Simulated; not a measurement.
Reaction (formal exchange of groups at the Si–Sn bond): `[SiH3][SnH2][CH2]Cl` + `O=CO[SiH3]` → `O=C([SiH3])O[SiH3]` + `Cl[CH2][SnH3]`

Isolated molecules relaxed with PBE0-D4/def2-TZVP; ΔE leaves out vibrations. CBS: MP2 limit from def2 TZ/QZ plus the TZ coupled-cluster correction, frozen cores. Functionals use def2-TZVPP. Elements past krypton have def2 core potentials. For Sn outer-core shells are correlated without core-valence functions, which leaves a few kJ/mol of doubt a bond. Each species was taken in one conformer, which may not be the lowest.

`[SiH3][SnH2][CH2]Cl`:

Z-matrix (Å, degrees):
```
Si
Sn 1 2.560
H 1 1.487 2 109.3
H 1 1.487 2 110.0 3 -119.4
H 1 1.484 2 110.3 3 120.3
C 2 2.165 1 107.8 3 -47.8
H 2 1.709 1 112.5 3 -166.0
H 2 1.714 1 112.6 3 71.0
Cl 6 1.783 2 110.1 1 -46.1
H 6 1.088 2 110.9 1 72.9
H 6 1.089 2 111.4 1 -165.4
```

`O=CO[SiH3]`:

Z-matrix (Å, degrees):
```
Si
O 1 1.698
H 1 1.479 2 102.8
H 1 1.479 2 110.2 3 -118.2
H 1 1.479 2 110.2 3 118.2
C 2 1.330 1 117.6 3 180.0
O 6 1.198 2 124.3 1 0.0
H 6 1.099 2 111.4 1 -180.0
```

`O=C([SiH3])O[SiH3]`:

Z-matrix (Å, degrees):
```
Si
C 1 1.922
H 1 1.482 2 106.7
H 1 1.482 2 111.2 3 121.0
H 1 1.482 2 106.7 3 -118.0
O 2 1.340 1 116.0 3 -120.8
O 2 1.205 1 122.2 3 59.2
Si 6 1.701 2 117.0 1 180.0
H 8 1.479 6 110.5 2 62.0
H 8 1.480 6 102.6 2 -180.0
H 8 1.479 6 110.5 2 -62.0
```

`Cl[CH2][SnH3]`:

Z-matrix (Å, degrees):
```
C
Sn 1 2.158
Cl 1 1.782 2 110.6
H 1 1.089 2 111.0 3 119.4
H 1 1.089 2 111.0 3 -119.4
H 2 1.710 1 108.8 3 -179.9
H 2 1.703 1 108.4 3 60.2
H 2 1.703 1 108.4 3 -60.0
```

| level | ΔE (kJ/mol) |
| --- | --- |
| PBE | 47.9 |
| HF/def2-QZVPP | 43.0 |
| HF/CBS(def2) | 43.0 |
| CCSD/CBS(def2) | 49.9 |

What does CCSD(T)/CBS give? (An estimate is asked.)

The calculation gave: +48.9 kJ/mol. The listed levels differ from it by -1.0, -5.9, -5.9, 1.0 kJ/mol.

Largest T1 diagnostic among the species: 0.016.

CCSD(T)/CBS has its own doubt, a few kJ/mol and more with outer-core shells, so smaller differences from it don't rank the levels.

Wall-clock times of runs on species here (8 to 11 atoms): PBE0-D4/def2-TZVPP single point (4 runs), 2.3 to 3.7 s each on 2 to 4 threads; MP2/def2-QZVPP single point (4 runs), 14 to 26 s each on 2 to 4 threads; PBE0-D4/def2-TZVP relaxation (4 runs), 23 to 32 s each on 2 to 4 threads; PBE0-D4/def2-TZVP vibrational analysis (2 runs), 78 s to 1.7 min each on 2 threads; CCSD(T)/def2-TZVPP single point (4 runs), 48 s to 3.8 min each on 2 to 4 threads. They ran on Arm Neoverse V1 or Arm Neoverse V2. The hosts were shared, so the times are rough. The program was a development build.
